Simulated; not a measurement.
A made-up structure of C$_{2}$H$_{2}$BI, singlet:

```
6
angstrom
C 1.1298 0.9320 -1.1544
C 0.3707 0.2877 -0.2375
B -0.5560 -0.5027 0.9110
I -2.4589 -1.7364 0.2358
H 1.7959 1.4985 -1.9672
H -0.2815 -0.4791 2.2123
```

It is relaxed with PBE-D4/def2-SVP and then PBE0-D4/def2-TZVP. Atoms count as bonded within 1.22 times the sum of their covalent radii (H–H: 0.88 Å). The end point is not checked to be a true minimum.

(1) Does its bonding change? (Judge from chemistry; the calculation decides.)

Results:

(1) Computed: No: no bond forms or breaks.

Where it ends: The first stage lowers the energy by 1.58 eV in 6 steps. It ends as C₂H₂BI ([CH][C][BH][I]):
C1  (1.009, 0.832, -1.030)
C2  (0.331, 0.257, -0.212)
B3  (-0.497, -0.449, 0.813)
I4  (-2.195, -1.550, 0.210)
H5  (1.603, 1.338, -1.756)
H6  (-0.252, -0.428, 1.975)
(Å)

Labels in which every atom is bracketed show which atoms are joined, not bond orders.

For scale, one of the runs: PBE0-D4/def2-TZVP relaxation, 155 basis functions, launched by `dft run in.yaml --threads 2 --pin off --events-out ev --progress --plain --max-ram 4352MiB`. Hardware: 2 CPU threads of an Arm Neoverse V1, shared host. Wall time about 17 s.
